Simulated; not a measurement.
Polarisability of the bohrium ion Bh3+, [Rn] 5f14 6d4, at imaginary frequency. All-electron calculation, non-relativistic Kohn-Sham, LDA (Slater exchange, VWN5 correlation), spin-polarised, spherical densities, point nucleus; open shells are filled with parallel spins first (spin-orbit coupling, left out, can overturn this in heavy ions); relativity is left out, which matters for an element this heavy. Program: a radial shooting solver on a logarithmic mesh with Libxc functionals. Response by self-consistent Sternheimer equations with the Hartree and adiabatic LDA kernel.

| w (hartree) | alpha1(iw) (bohr^3) |
|---|---|
| 0.00266 | 8.900 |
| 0.0143 | 8.897 |
| 0.0360 | 8.882 |
| 0.0697 | 8.832 |
| 0.118 | 8.709 |
| 0.186 | 8.451 |
| 0.280 | 7.981 |
| 0.413 | 7.231 |
| 0.605 | 6.187 |
| 0.892 | 4.909 |
| 1.35 | 3.524 |
| 2.12 | 2.221 |
| 3.59 | 1.186 |
| 6.94 | 0.4914 |
| 17.5 | 0.1181 |

Static values: alpha1 = 8.900 bohr^3 (1.319 angstrom^3; uncoupled 13.89). C6 = 63.60, triple-dipole C9 = 384.5 atomic units. One-pole (London) frequency 4 C6 / (3 alpha1^2) = 1.071 hartree, against 1.233 for minus the highest occupied eigenvalue. The dipole shielding factor is 0.972, as the force sum rule N/Z = 0.972 demands.

The run behind this took 2.8 s of wall time on one thread (processor not recorded).
